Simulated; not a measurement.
`B/C=[C](/[GaH2])[GeH3]`, charge 0, multiplicity 1.

Task: Give a relaxed structure at PBE0-D4/def2-TZVP. (Best estimate.)

Result: Computed: 
```xyz
13

B    -1.524    0.403    1.601
C    -0.304    0.915    0.807
C     0.311    0.221   -0.181
Ga    1.998    0.984   -0.879
Ge   -0.361   -1.495   -0.858
H    -1.881    0.947    2.605
H    -2.116   -0.569    1.228
H     0.139    1.872    1.099
H     2.991    0.127   -1.739
H     2.291    2.476   -0.483
H    -1.834   -1.406   -1.286
H     0.485   -1.855   -2.094
H    -0.194   -2.618    0.180
```
This is one stationary point; other conformers may exist.

Wall-clock time of a run on this molecule: PBE0-D4/def2-TZVP vibrational analysis, 3.2 min. It ran on 4 threads of Intel Xeon 6975P-C. Shared host; development build.
